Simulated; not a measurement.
Reactions of GaH₅O₄Si (`O[Si](O)(O)[O][GaH2]`).

Isolated molecules relaxed with PBE0-D4/def2-TZVP; ΔE leaves out vibrations. CBS: MP2 limit from def2 TZ/QZ plus the TZ coupled-cluster correction, frozen cores. This one scheme is used for every species. Functionals use def2-TZVPP. B3LYP here is the variant with VWN-RPA as its local correlation; programs differ in this. def2 core potentials past Kr. For Ga, Te outer-core shells are correlated without core-valence functions, which leaves a few kJ/mol of doubt a bond. Scalar relativity is left out up to krypton. Each species was taken in one conformer, which may not be the lowest. Close contacts that the SMILES don't draw, and that count in the energies: Ga···O 2.20 Å in `O[Si](O)(O)[O][GaH2]`; Ga···O 2.21 Å in `OB[NH][GaH2]`.

```csv
reaction,CCSD(T)/CBS(def2) (kJ/mol)
`O[Si](O)(O)[O][GaH2]` + BH₃ → `[BH2][GaH2]` + orthosilicic acid,105
`O[Si](O)(O)[O][GaH2]` + dimethylamine → `CN(C)[Si](O)(O)O` + `[OH][GaH2]`,?
`O[Si](O)(O)[O][GaH2]` + CH₃NH₂ → `C[NH][GaH2]` + orthosilicic acid,38
`O[Si](O)(O)[O][GaH2]` + `[SiH3]CS` → `[SiH3]C[S][GaH2]` + orthosilicic acid,-7
`O[Si](O)(O)[O][GaH2]` + `O[SiH2]S` → `O[SiH2]S[Si](O)(O)O` + `[OH][GaH2]`,71
`O[Si](O)(O)[O][GaH2]` + NH₃ → `N[Si](O)(O)O` + `[OH][GaH2]`,76
`O[Si](O)(O)[O][GaH2]` + CH₃OH → `CO[Si](O)(O)O` + `[OH][GaH2]`,?
`O[Si](O)(O)[O][GaH2]` + `PP` → `P[PH][GaH2]` + orthosilicic acid,42
`O[Si](O)(O)[O][GaH2]` + H₂Te → `O[Si](O)(O)[TeH]` + `[OH][GaH2]`,?
`O[Si](O)(O)[O][GaH2]` + `NBO` → `OB[NH][GaH2]` + orthosilicic acid,56
```

Task: Fill in the missing values. (An estimate is asked.)

Result: The calculation gave: `O[Si](O)(O)[O][GaH2]` + dimethylamine → `CN(C)[Si](O)(O)O` + `[OH][GaH2]`: +79.5 kJ/mol; `O[Si](O)(O)[O][GaH2]` + CH₃OH → `CO[Si](O)(O)O` + `[OH][GaH2]`: +34.5 kJ/mol; `O[Si](O)(O)[O][GaH2]` + H₂Te → `O[Si](O)(O)[TeH]` + `[OH][GaH2]`: +90.5 kJ/mol.

Largest T1 diagnostic: 0.015, for `[OH][GaH2]`.

Wall-clock times of runs on species here (3 to 16 atoms): PBE0-D4/def2-TZVPP single point (23 runs), 0.25 to 14 s each on 2 to 4 threads, plus one NVIDIA H100 GPU for 3 of the runs; PBE0-D4/def2-TZVP vibrational analysis (20 runs), 1.5 s to 4.1 min each on 2 to 4 threads, plus one NVIDIA H100 GPU for 2 of the runs. They ran on various AMD EPYC and Arm Neoverse processors (where recorded). Some hosts and some GPUs were shared, so the times are rough. The program was a development build.
